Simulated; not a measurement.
Reactions of `CCSC(C)(C)C`.

Computed with an electronic-structure code on PBE0-D4/def2-TZVP structures; ΔE is electronic, products minus reactants. CCSD(T)/CBS is the MP2 limit (def2-TZVPP, def2-QZVPP) plus CCSD(T) − MP2 in def2-TZVPP, frozen cores. This one scheme is used for every species. Functionals use def2-TZVPP. Triplets are unrestricted, without spin–orbit coupling. def2 core potentials past Kr. For Ge, Hf, Se, Sn outer-core shells are correlated without core-valence functions, which leaves a few kJ/mol of doubt a bond. Scalar relativity is left out up to krypton. One conformer a species, not always the lowest.

| reaction | ωB97X-V (eV) | ωB97M-V (eV) | r2SCAN-D4 (eV) | CCSD/CBS(def2) (eV) |
| --- | --- | --- | --- | --- |
| `CCSC(C)(C)C` → `CCCCCCS` | 0.10 | 0.12 | 0.15 | 0.10 |
| `CCSC(C)(C)C` + `[Cl][GeH2][SeH]` → `[CH3][GeH]([Cl])[SeH]` + `CSC(C)(C)C` | -0.48 | -0.50 | -0.52 | -0.50 |
| `CCSC(C)(C)C` + `C[NH][GeH]([OH])[Cl]` → `C[NH][GeH]([Cl])[O]C` + `CSC(C)(C)C` | 0.54 | 0.57 | 0.57 | 0.61 |
| `CCSC(C)(C)C` + H₂ → `CCSC(C)C` + CH₄ | -0.63 | -0.62 | -0.63 | -0.64 |
| `CCSC(C)(C)C` → `CCSC(C)C` + `[CH2]` (triplet) | 4.70 | 4.63 | 4.36 | 4.49 |
| `CCSC(C)(C)C` + `C[NH][Hf]([F])([F])[F]` → `CC[N](C)[Hf]([F])([F])[F]` + `CC(C)(C)S` | 0.13 | 0.14 | 0.13 | 0.14 |
| `CCSC(C)(C)C` → `CCCSCCC` | 0.11 | 0.13 | 0.13 | 0.11 |
| `CCSC(C)(C)C` + `[NH2][Sn]([F])([F])[F]` → `CC(C)(C)[NH][Sn]([F])([F])[F]` + `CCS` | 0.07 | 0.09 | 0.08 | 0.07 |
| `CCSC(C)(C)C` + `C[Si]S` → `CC[Si]S` + `CCSC(C)C` | 0.28 | 0.30 | 0.30 | 0.29 |
| `CCSC(C)(C)C` → `CC(C)C(C)(C)S` | 0.00 | -0.02 | 0.03 | 0.00 |

Problem. Give the CCSD(T)/CBS values in the same order. (Estimate.)

Solution. The program gave: 0.15, -0.51, 0.61, -0.58, 4.63, 0.14, 0.15, 0.08, 0.31, -0.01 eV.

Largest T1 diagnostic: 0.015, for `C[NH][Hf]([F])([F])[F]`.

Wall times of runs on species here (2 to 21 atoms): PBE0-D4/def2-TZVPP single point (21 runs), 0.05 to 13 s each on 2 to 4 threads, plus one NVIDIA H100 GPU for 9 of the runs; PBE0-D4/def2-TZVP vibrational analysis (12 runs), 0.15 s to 6.8 min each on 2 to 4 threads, plus one NVIDIA H100 GPU for one of the runs. They ran on various AMD EPYC, Arm Neoverse and Intel Xeon processors (where recorded). Some hosts and some GPUs were shared, and the program was a development build.
